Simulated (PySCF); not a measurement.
Geometry (Å), X unknown:
| atom | x | y | z |
| --- | --- | --- | --- |
| C1 | 2.21 | 0.10 | 0.07 |
| X2 | 0.98 | -1.68 | -0.03 |
| X3 | -1.24 | -0.68 | 1.14 |
| C4 | -2.17 | 0.16 | -0.62 |
| H5 | 3.19 | -0.16 | -0.36 |
| H6 | 1.75 | 0.91 | -0.52 |
| H7 | 2.33 | 0.40 | 1.12 |
| H8 | -2.29 | -0.62 | -1.37 |
| H9 | -1.56 | 0.99 | -1.00 |
| H10 | -3.15 | 0.54 | -0.30 |

Total charge 0, multiplicity 1, PBE0-D3(BJ)/def2-SVP geometry.

GIAO shieldings of the other atoms, PBE, x2c-TZVPall-2c with free s on X and pcSseg-1 elsewhere, two-component X2C with screened spin–orbit coupling, gas phase (PySCF).

```csv
atoms,spin-free (ppm),with spin–orbit (ppm)
C1/C4,169.3,202.4
H5/H6/H7/H8/H9/H10,29.53,28.36
```

The difference holds spin–orbit coupling.

Question: What is X, and roughly what is its own shielding with spin–orbit coupling?

Answer: X is tellurium (Te); σ = 3656 ppm at X2. The compound is SMILES C[Te][Te]C, C2H6Te2.

Of two timed runs behind this (inputs of 10 atoms), the shorter took 58 s of wall time and the longer 3 min, on one thread of Arm Neoverse N1. The hosts were shared with other jobs, which can slow a run.
